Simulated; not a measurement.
Results of a calculation; reference values are marked as such.
Rg, configuration [Rn] 5f14 6d10 7s1 (a chosen configuration; the ground configuration is not known). Code: a radial shooting solver on a logarithmic mesh with Libxc functionals. Model: scalar-relativistic Kohn-Sham, PBE, spin-polarised, spherical densities, finite nucleus; open shells are filled with parallel spins first (spin-orbit coupling, left out, can overturn this in heavy ions); Fermi nuclear charge, rms radius 6.05 fm (estimated from 0.836 A^(1/3) + 0.57 fm).

Unscreened Slater integrals over Kohn-Sham orbitals (hartree). They are taken over the spin-up orbitals.

| integral | value |
|---|---|
| F0(6d,6d) | 0.48753 |
| F2(6d,6d) | 0.25229 |
| F4(6d,6d) | 0.16654 |
| F0(6d,7s) | 0.39700 |
| G2(6d,7s) | 0.14383 |
| F0(6d,6p) | 0.57634 |
| F2(6d,6p) | 0.27180 |
| G1(6d,6p) | 0.29857 |
| G3(6d,6p) | 0.18711 |
| F0(6d,5f) | 0.62400 |
| F2(6d,5f) | 0.17498 |
| F4(6d,5f) | 0.085153 |
| G1(6d,5f) | 0.057737 |
| G3(6d,5f) | 0.051741 |
| G5(6d,5f) | 0.041708 |
| F0(7s,7s) | 0.35174 |
| F0(7s,6p) | 0.43359 |
| G1(7s,6p) | 0.046199 |
| F0(7s,5f) | 0.45310 |
| G3(7s,5f) | 0.017102 |
| F0(6p,6p) | 0.74985 |
| F2(6p,6p) | 0.41035 |
| F0(6p,5f) | 0.88074 |
| F2(6p,5f) | 0.35548 |
| G2(6p,5f) | 0.17126 |
| G4(6p,5f) | 0.13651 |
| F0(5f,5f) | 1.2362 |
| F2(5f,5f) | 0.63026 |
| F4(5f,5f) | 0.42040 |
| F6(5f,5f) | 0.31253 |

Cost: the run behind this needed 0.49 s of wall time on one thread (processor not recorded).
